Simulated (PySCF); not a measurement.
All of these have the formula C5H7FO3. Computed with PySCF 2.14.0, density-fitted response routines, TDDFT PBE0/def2-SVPD, vertical, gas phase, core orbitals frozen in the response. Geometries: GFN2-xTB; one conformer of each isolated species. Triplets are in the Tamm–Dancoff approximation.

A. `CO/C(F)=C/OC(C)=O`
B. `O=C1OCC[C@H](CF)O1`
C. `C=C[C@@H]1OCO[C@@H](F)O1`

Lowest singlet levels (six at most, fewer where fewer were computed) with oscillator strengths:

1. 176 nm (f 0.002); 165 nm (f 0.000); 160 nm (f 0.002); 158 nm (f 0.469); 153 nm (f 0.039); 152 nm (f 0.003); T1 4.48 eV
2. 180 nm (f 0.000); 166 nm (f 0.006); 161 nm (f 0.002); 152 nm (f 0.072); 148 nm (f 0.033); 148 nm (f 0.007); T1 6.37 eV
3. 223 nm (f 0.329); 218 nm (f 0.017); 209 nm (f 0.001); 193 nm (f 0.000); 185 nm (f 0.001); 175 nm (f 0.292); T1 4.03 eV

Problem. Match each spectrum to its molecule.

Solution. 1 = C, 2 = B, 3 = A.
- A: S1 at 5.55 eV, HOMO→LUMO (96%); Löwdin shares by element: HOMO carbon 49% or more, oxygen 33% or more (atoms not listed hold the other 18%); LUMO carbon 42% or more, oxygen 32% or more (atoms not listed hold the other 26%); HOMO -6.44 and LUMO -0.14 eV; point group Cs, 1 of its 6 listed states under f = 0.0005.
- B: S1 at 6.89 eV, HOMO→LUMO+1 (39%), HOMO→LUMO+3 (38%); Löwdin shares by element: HOMO oxygen 82%, carbon 9% or more; LUMO carbon 36% or more, hydrogen 9% or more (atoms not listed hold the other 55%); HOMO -8.30 and LUMO 0.11 eV.
- C: S1 at 7.04 eV, HOMO-1→LUMO (93%); Löwdin shares by element: HOMO carbon 84% or more (atoms not listed hold the other 16%); LUMO carbon 70% or more, hydrogen 12% or more (atoms not listed hold the other 18%); HOMO -8.42 and LUMO -0.39 eV.
B and C have S1 within 0.15 eV of each other; their strongest listed levels stand at 8.18 eV (f 0.072) and 7.82 eV (f 0.469).

Run times: 3 timed runs behind this (TDDFT PBE0/def2-SVPD; inputs of 16 atoms) took 40 to 84 s of wall time each, on one thread of various Arm Neoverse and Intel Xeon processors. The hosts were shared with other jobs.
